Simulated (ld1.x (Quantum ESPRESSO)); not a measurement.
**plutonium, TM: configuration errors across variants**

plutonium (Pu), norm-conserving Troullier–Martins (Kleinman–Bylander form), made with ld1.x (Quantum ESPRESSO) 7.5 (PBE, scalar-relativistic). Core [Rn], reference 5f5.5 6d0.5 7s2 7p0. Waves: 7s (bound): rc 3.50 bohr; 7p (bound, empty): rc 3.75 bohr; 5f (bound): rc 1.35 bohr; 6d (bound): rc 2.90 bohr. Local part: the d channel. Core correction: none.

All-electron excitation energies from the reference (eV): (1) 5f6 6d0 7s2 7p0 -0.622; (2) 5f6 6d0 7s1 7p0 5.705; (3) 5f6 6d0 7s0 7p0 17.425; (4) 5f6 6d1 7s1 7p0 1.938; (5) 5f6 6d0.5 7s1.5 7p0 0.652; (6) 5f6 6d0 7s1 7p1 2.382.

Tests that are not counted but printed errors over 1 eV. “base”: 5f5 6d1 7s2 7p0 (pseudo-atom not self-consistent, printed error -402 eV). “wave 6d (bound): rc 2.90 bohr becomes 6d (bound): rc 3.40 bohr”: 5f5 6d1 7s2 7p0 (solver errors, printed error -356 eV). “wave 5f (bound): rc 1.35 bohr becomes 5f (bound): rc 1.72 bohr”: 5f5 6d1 7s2 7p0 (pseudo-atom not self-consistent, printed error -386 eV).

4 further variants failed, have other tests or another functional or relativity, and are left out.

A true bound ghost makes a file unfit for plane-wave use even where its test errors are small: the radial tests pick states by their node count and pass the ghost by. Where a test does run into it, the solver fails or the error is huge.

Errors AE − PS in meV (a dash: test not solved or not reliable):

```tsv
change	(1)	(2)	(3)	(4)	(5)	(6)	bound ghosts
base	-108	-70	+189	-143	-131	-54	s
wave 6d (bound): rc 2.90 bohr becomes 6d (bound): rc 3.40 bohr	-102	-70	+189	-138	-125	-53	s
wave 5f (bound): rc 1.35 bohr becomes 5f (bound): rc 1.72 bohr	-105	-65	+197	-141	-129	-49	s
```

Q: Give the same row for: local potential the s channel.

A: -127, -115, +153, -188, -161, -92; bound ghosts: none.

Run times: 4 timed runs behind this took 2.6 to 4 s of wall time each, on one thread (processor not recorded).
